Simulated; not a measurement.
All-electron atom: Ba4+ in [Kr] 4d10 5s1.75 5p4.25 (fractional occupations, a model configuration).

Method: Dirac Kohn-Sham, PBE, spin-unpolarised, spherical densities, point nucleus; open shells fill j = l - 1/2 first; computed with a radial shooting solver on a logarithmic mesh with Libxc functionals.

Energy parts (eV):
total: -221379.85
kinetic: 236350.20
electron-nucleus: -536357.55
Hartree: 83987.50
exchange-correlation: -5360.00

Orbitals (lengths in bohr, moments of r in powers of bohr):
| orbital | occ. | eigenvalue (eV) | <1/r> |
|---|---|---|---|
| 1s1/2 | 2 | -37270.78 | 60.71 |
| 2s1/2 | 2 | -5922.823 | 14.25 |
| 2p1/2 | 2 | -5581.255 | 14.23 |
| 2p3/2 | 4 | -5199.496 | 12.99 |
| 3s1/2 | 2 | -1282.044 | 5.122 |
| 3p1/2 | 2 | -1138.750 | 5.033 |
| 3p3/2 | 4 | -1064.947 | 4.724 |
| 3d3/2 | 4 | -813.6837 | 4.585 |
| 3d5/2 | 6 | -797.9512 | 4.506 |
| 4s1/2 | 2 | -283.4934 | 2.104 |
| 4p1/2 | 2 | -231.3741 | 1.999 |
| 4p3/2 | 4 | -215.9566 | 1.899 |
| 4d3/2 | 4 | -130.7793 | 1.676 |
| 4d5/2 | 6 | -128.1465 | 1.651 |
| 4f5/2 | 0 | -35.8028 | 1.096 |
| 4f7/2 | 0 | -35.5748 | 1.089 |
| 5s1/2 | 1.75 | -70.2549 | 0.8425 |
| 5p1/2 | 2 | -55.7180 | 0.7570 |
| 5p3/2 | 2.25 | -53.2276 | 0.7260 |
| 5d3/2 | 0 | -32.7785 | 0.5613 |
| 5d5/2 | 0 | -32.4605 | 0.5557 |
| 6s1/2 | 0 | -27.6555 | 0.4006 |
| 6p1/2 | 0 | -23.0674 | 0.3610 |
| 6p3/2 | 0 | -22.4005 | 0.3511 |

The highest occupied level is 5p3/2 at -53.228 eV. The density falls to 0.001 e/bohr^3 at r = 3.39 bohr.

Time and hardware: the calculation behind this took 0.22 s on one thread (processor not recorded).
